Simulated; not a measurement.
Input (r2SCAN/def2-TZVP):

Input:
```yaml
crystal:
  periodic: [false, false, false]
  atoms:
    - {symbol: Si, position_ang: [-0.00000000, -0.00000000, -0.10196874]}
    - {symbol: H, position_ang: [0.00000000, 0.00000000, 1.42756239]}
basis:
  gaussian:
    orbitals: def2-TZVP
hamiltonian:
  xc: {name: r2SCAN}
magnetization: {spin_polarized: true, initial_magnetization: 1}
relax: {f_tol: 0.003, max_steps: 100}
```

Output:

```
Functional definition: r2SCAN
integrals: 0.01 GiB planned
296 factors; their error is unknown
mean field: 0.10 GiB planned
mean field evaluation 1: about -7889.7135 eV, gradient 6.7e0 eV
mean field evaluation 2: about -7889.9530 eV, gradient 4.0e0 eV
mean field evaluation 4: about -7890.1090 eV, gradient 2.5e-1 eV
mean field evaluation 8: about -7890.1024 eV, gradient 2.1e-3 eV
mean field evaluation 16: about -7890.1024 eV, gradient 1.1e-5 eV
mean field evaluation 32: about -7889.2567 eV, gradient 4.4e0 eV
mean field -7890.10235975 eV, -289.9559136172 hartree, gradient 2.1e-6 eV, S^2 0.760706; 2 other end points of the search recorded, 0 dependent functions left out
the calculation of the forces begins
reference -7890.10237013 eV, -289.9559139987 hartree; 8, 7 occupied and 35, 36 virtual orbitals, 296 factors
relax step   1: F+E_penalty+E_count = -7890.10235975 eV  Δ(F+E_penalty+E_count) = +0.000e0 eV  max|allowed force component| = 7.191e-3 eV/Å  Δτ_max = 0.0000 Å  (79 SCF iters, accepted)
these checks for a lower state are left out or cut short: starts, cluster_reference, orbital_swaps, neighbouring_geometries, increment
integrals: 0.01 GiB planned
296 factors; their error is unknown
mean field: 0.10 GiB planned
mean field -7890.10236138 eV, -289.9559136772 hartree, gradient 2.8e-6 eV, S^2 0.760707; 0 other end points of the search recorded, 0 dependent functions left out
the calculation of the forces begins
reference -7890.10237176 eV, -289.9559140587 hartree; 8, 7 occupied and 35, 36 virtual orbitals, 296 factors
relax step   2: F+E_penalty+E_count = -7890.10236138 eV  Δ(F+E_penalty+E_count) = -1.632e-6 eV  max|allowed force component| = 2.008e-3 eV/Å  Δτ_max = 0.0002 Å  (36 SCF iters, accepted)
integrals: 0.01 GiB planned
296 factors; their error is unknown
mean field: 0.10 GiB planned
mean field evaluation 64: about -7889.8830 eV, gradient 4.0e0 eV
mean field -7890.10236138 eV, -289.9559136772 hartree, gradient 2.8e-6 eV, S^2 0.760707; 3 other end points of the search recorded, 0 dependent functions left out
the calculation of the forces begins
reference -7890.10237176 eV, -289.9559140587 hartree; 8, 7 occupied and 35, 36 virtual orbitals, 296 factors
Total energy: -7890.10237176 eV, -289.9559140587 hartree
Atom 0 at    -0.000000    -0.000000    -0.102146 Å, force     0.000000    -0.000000    -0.002008 eV/Å
Atom 1 at     0.000000     0.000000     1.427740 Å, force    -0.000000     0.000000     0.002008 eV/Å
Dipole moment:     0.000000    -0.000000     0.032661 e Å
```
